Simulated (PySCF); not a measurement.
Predicted microwave data (PBE0-D3(BJ)/def2-SVP geometry optimisation, gas phase in PySCF) for one isomer of C4H5ClOSi:

- Rotational constants: A = 3097, B = 803.0, C = 642.4 MHz
- Dipole components: |μa| = 0.31 D, |μb| = 0.35 D, |μc| = 0.00 D
- Inertial defect: -5.87 u·Å²
- κ: -0.87

Question: Which structure is it? (One computed conformer of each.)
A. `[CH2:1]=[C:2]([SiH3:3])[C:4]([Cl:5])=[C:6]=[O:7]` with C1–C2–C4–Cl5 -1°
B. `[O:1]=[C:2]=[C:3]([Cl:4])/[CH:5]=[CH:6]/[SiH3:7]` with C2–C3–C5–C6 -179°
C. `O=C1[SiH2]CC=C1Cl`
D. `[O:1]=[C:2]1[CH:3]=[CH:4][Si@@H:5]([Cl:6])[CH2:7]1` with O1–C2–C3–C4 -170°, C3–C4–Si5–Cl6 -124°, C4–Si5–C7–C2 11°, O1–C2–C7–Si5 166°
E. `[Cl:1][Si@H:2]1[CH:3]=[CH:4][CH:5]=[CH:6][O:7]1` with Cl1–Si2–C3–C4 107°, C3–C4–C5–C6 4°, C5–C6–O7–Si2 -10°, Cl1–Si2–O7–C6 -106°

Answer: B. It is O=C=C(Cl)/C=C/[SiH3], an asymmetric top, point group Cs. The candidates at the same level (rigid rotor, commonest isotopes):

| SMILES | A (MHz) | B (MHz) | C (MHz) | μa (D) | μb (D) | μc (D) | Δ (u·Å²) | point group | rotor |
| --- | --- | --- | --- | --- | --- | --- | --- | --- | --- |
| O=C1C=C[Si@@H](Cl)C1 | 4394 | 1061 | 940.8 | 1.12 | 1.17 | 0.67 | -54.03 | C1 | near-prolate asymmetric top |
| C=C([SiH3])C(Cl)=C=O | 2271 | 1381 | 867.5 | 0.72 | 0.66 | 0.00 | -5.90 | Cs | asymmetric top |
| O=C1[SiH2]CC=C1Cl | 3215 | 1371 | 978.5 | 2.48 | 3.34 | 0.01 | -9.28 | near Cs | asymmetric top |
| Cl[Si@H]1C=CC=CO1 | 3485 | 1356 | 1157 | 2.02 | 0.62 | 0.19 | -81.01 | C1 | asymmetric top |
| O=C=C(Cl)/C=C/[SiH3] | 3097 | 803.0 | 642.4 | 0.31 | 0.35 | 0.00 | -5.87 | Cs | asymmetric top |

`Cl[Si@H]1C=CC=CO1` has C 80 % too high; `C=C([SiH3])C(Cl)=C=O` has B 72 % too high; `O=C1[SiH2]CC=C1Cl` has B 71 % too high; `O=C1C=C[Si@@H](Cl)C1` has C 46 % too high. In the right answer the mirror of this Cs structure is the ab plane, so μc vanishes by symmetry. No structure here is proved a minimum.

Run times: 5 timed runs behind this (PBE0-D3(BJ)/def2-SVP geometry optimisation; inputs of 12 atoms) took 37 to 79 s of wall time each (median 58 s), on one thread of various Arm Neoverse and Intel Xeon processors. The hosts were shared, so the times are rough.
